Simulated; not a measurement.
The numbers below are computed, except where a source is named.
All-electron atom: Ca4+ in [Ne] 3s2 3p4. Code: a radial shooting solver on a logarithmic mesh with Libxc functionals. Model: scalar-relativistic Kohn-Sham, BLYP, spin-polarised, spherical densities, finite nucleus; open shells are filled with parallel spins first; Fermi nuclear charge, rms radius 3.4776 fm.

Local quantities along the radius. ELF = 1/(1 + alpha^2) is the electron localisation function; alpha = (tau - tau_W)/tau_unif compares the Pauli kinetic energy density with that of the uniform gas (summed over spins). tau is taken from the large components.

```
   r/bohr * ELF (the largest magnitude, 1, reaches the edge; | marks zero)
 0.005793 |                                                      *
 0.007364 |                                                      *
 0.009287 |                                                      *
  0.01181 |                                                      *
  0.01501 |                                                      *
  0.01908 |                                                      *
  0.02426 |                                                      *
  0.03083 |                                                      *
   0.0392 |                                                      *
  0.04983 |                                                     *
  0.06335 |                                                 *
  0.08053 |                                    *
   0.1024 |                  *
   0.1291 |             *
   0.1641 |                     *
   0.2086 |                                     *
   0.2652 |                                             *
   0.3372 |                                              *
   0.4286 |                                   *
   0.5449 |         *
   0.6927 |        *
   0.8806 |                                    *
    1.119 |                                               *
    1.412 |                                              *
    1.795 |                                    *
    2.282 |            *
      2.9 |*
    3.687 *
```

On this mesh the ELF has minima near r = 0.13, 0.61 bohr, which separate the shells, and maxima near 0.30 (0.85), 1.3 (0.88).

Timing: the run behind this took 0.14 s of wall time on one thread (processor not recorded).
